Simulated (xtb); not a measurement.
xtb input (GFN2-xTB):

```bash
xtb mol.xyz --gfn 2 --sp --chrg 1 --uhf 1
```
mol.xyz:
```
3

Be     0.00000000     0.00000000     0.00000000
H      0.00000000     0.00000000     1.33008694
H     -0.00000000    -0.00000000    -1.33008694
```

End of the output:

```
         :::::::::::::::::::::::::::::::::::::::::::::::::::::
         ::                     SUMMARY                     ::
         :::::::::::::::::::::::::::::::::::::::::::::::::::::
         :: total energy              -1.129518563985 Eh    ::
         :: gradient norm              0.006555761433 Eh/a0 ::
         :: HOMO-LUMO gap              4.586516468274 eV    ::
         ::.................................................::
         :: SCC energy                -1.141369717973 Eh    ::
         :: -> isotropic ES            0.105271532899 Eh    ::
         :: -> anisotropic ES         -0.010634064235 Eh    ::
         :: -> anisotropic XC         -0.011603553996 Eh    ::
         :: -> dispersion             -0.000089179916 Eh    ::
         :: repulsion energy           0.011851153988 Eh    ::
         :: add. restraining           0.000000000000 Eh    ::
         :: total charge               1.000000000000 e     ::
         :::::::::::::::::::::::::::::::::::::::::::::::::::::

           -------------------------------------------------
          |                Property Printout                |
           -------------------------------------------------

    * Orbital Energies and Occupations

         #    Occupation            Energy/Eh            Energy/eV
      -------------------------------------------------------------
         1        1.5725           -0.7617844             -20.7292
         2        1.4275           -0.7612297             -20.7141 (HOMO)
         3                         -0.5926784             -16.1276 (LUMO)
         4                         -0.5926784             -16.1276
         5                         -0.1797996              -4.8926
         6                          0.4831920              13.1483
      -------------------------------------------------------------
                  HL-Gap            0.1685514 Eh            4.5865 eV
             Fermi-level           -0.7192305 Eh          -19.5713 eV

     #   Z          covCN         q      C6AA      α(0)
     1   4 Be       1.758     0.532    13.659     8.586
     2   1 H        0.879     0.234     0.945     1.522
     3   1 H        0.879     0.234     0.945     1.522

 Mol. C6AA /au·bohr⁶  :         30.115427
 Mol. C8AA /au·bohr⁸  :        948.443771
 Mol. α(0) /au        :         11.629633

Wiberg/Mayer (AO) data.
largest (>0.10) Wiberg bond orders for each atom

 ---------------------------------------------------------------------------
     #   Z sym  total        # sym  WBO       # sym  WBO       # sym  WBO
Note: The following floating-point exceptions are signalling: IEEE_DENORMAL
normal termination of xtb
 ---------------------------------------------------------------------------
     1   4 Be   1.255 --     3 H    0.627     2 H    0.627
     2   1 H    0.630 --     1 Be   0.627
     3   1 H    0.630 --     1 Be   0.627
 ---------------------------------------------------------------------------

Topologies differ in total number of bonds
Writing topology from bond orders to xtbtopo.mol

molecular dipole:
                 x           y           z       tot (Debye)
 q only:        0.000       0.000       0.000
   full:        0.000      -0.000       0.000       0.000
molecular quadrupole (traceless):
                xx          xy          yy          xz          yz          zz
 q only:       -1.479       0.000      -1.479       0.000       0.000       2.958
  q+dip:       -2.165       0.000      -2.165       0.000      -0.000       4.330
   full:       -0.173       0.000      -0.173       0.000      -0.000       0.347

           -------------------------------------------------
          | TOTAL ENERGY               -1.129518563985 Eh   |
          | GRADIENT NORM               0.006555761433 Eh/α |
          | HOMO-LUMO GAP               4.586516468274 eV   |
           -------------------------------------------------

------------------------------------------------------------------------
------------------------------------------------------------------------
 total:
 SCF:
```
